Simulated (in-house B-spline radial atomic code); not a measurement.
# RPA and G0W0 on LC-wPBE: Th V (Th4+)

Configuration [Xe] 4f14 5d10 6s2 6p6, mean-field start LC-wPBE. Computed with a B-spline radial code for spherical atoms: all electrons, scalar-relativistic (spin-free one-electron X2C), finite nucleus, each spin shell either full or empty, empty states to l = 9 with an (l + 1/2)⁻⁴ tail; G0W0 by contour deformation at full frequency.

Without the two-electron picture change, the correlation of inner shells comes somewhat too large for so heavy an element.

Spin-orbit coupling, left out, splits p levels strongly here.

Command:
```bash
python run_gw.py task.json out
```
Settings (radii: box in bohr, nucleus in fm):
```
Z                        90
electrons                86
configuration            [Xe] 4f14 5d10 6s2 6p6
hamiltonian              x2c
method                   lc_wpbe
lmax                     9
rms_radius               5.7848
spin_polarised           False
box_radius               11.96
intervals                67
```

Time taken, with all properties: 11 s on 1 thread of Arm Neoverse N1, on a shared host.

Energies (hartree):

```csv
term,value
mean-field total,-26453.36572
Hartree-Fock functional on these orbitals,-26446.23765
direct second order,-8.6674
second-order exchange,2.1328
SOSEX correction,2.0291
```

What is the RPA correlation energy, and what remains with SOSEX?

RPA gives -7.7399 hartree (-2.45 eV per electron); RPA + SOSEX gives -5.7108, and the second-order doubles -6.5347 hartree (no singles). SOSEX takes back 26 % of the RPA value.

Quasi-particle levels (eV):

```tsv
level	occupied	mean field	Σx - vxc	Σc	QP weight	G0W0
6p	yes	-59.81	-0.75	?	?	?
5d	yes	-129.23	-7.06	1.28	0.897	-135.01
5f	no	-30.70	5.85	-3.92	0.955	-28.766
```

G0W0 = mean field + (Σx - vxc) + Σc, with Σc (partial-wave tail included) taken at the quasi-particle energy. Only the outer levels were computed. Levels of low weight are left out.

Where does G0W0 put 6p?

At -61.62 eV, with Σc = -1.06 eV and a quasi-particle weight of 0.960. The tabulated removal energy is 58 ± 1.9 eV (NIST, tabulated theory); the calculation leaves out spin-orbit coupling, Breit and QED terms, and what these don't explain is the method's own error.
